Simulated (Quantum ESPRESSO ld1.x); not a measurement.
Values are calculated unless marked as measured or tabulated.
At IX, configuration [Xe] 4f14 5d9. Level of theory: Dirac Kohn-Sham, PBE, spin-unpolarised, spherical densities, point nucleus; open shells are shared between the two j in proportion to 2j + 1 (ld1.x of Quantum ESPRESSO 7.5).

X-ray form factor f0, the Fourier transform of the density (f0(0) = 77):

sin(theta)/lambda (1/angstrom)  f0 (electrons)
0.05                                    76.547
0.1                                     75.224
0.15                                    73.141
0.2                                     70.455
0.25                                    67.351
0.3                                     64.015
0.4                                     57.278
0.5                                     51.139
0.6                                     45.927
0.8                                     37.924
1                                       31.880
1.25                                    25.844
1.5                                     21.269
2                                       15.933

Cost: the calculation behind this needed 1.6 s of wall time on one thread (processor not recorded).
